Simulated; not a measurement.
Neutral meitnerium, configuration [Rn] 5f14 6d6.75 7s2 7d0.25 (fractional occupations, a model configuration). All-electron calculation, Dirac Kohn-Sham, PBEsol, spin-unpolarised, spherical densities, point nucleus; open shells fill j = l - 1/2 first. Program: a radial shooting solver on a logarithmic mesh with Libxc functionals.

X-ray form factor f0, the Fourier transform of the density (f0(0) = 109):

sin(theta)/lambda (1/angstrom)  f0 (electrons)
0.05                                   107.351
0.1                                    103.651
0.15                                    98.714
0.2                                     93.431
0.25                                    88.272
0.3                                     83.402
0.4                                     74.611
0.5                                     67.029
0.6                                     60.570
0.8                                     50.504
1                                       43.265
1.25                                    36.709
1.5                                     31.698
2                                       23.870

Run time: the calculation behind this needed 0.57 s of wall time on one thread of Arm Neoverse V2. The host was shared with other jobs, which can slow a run.
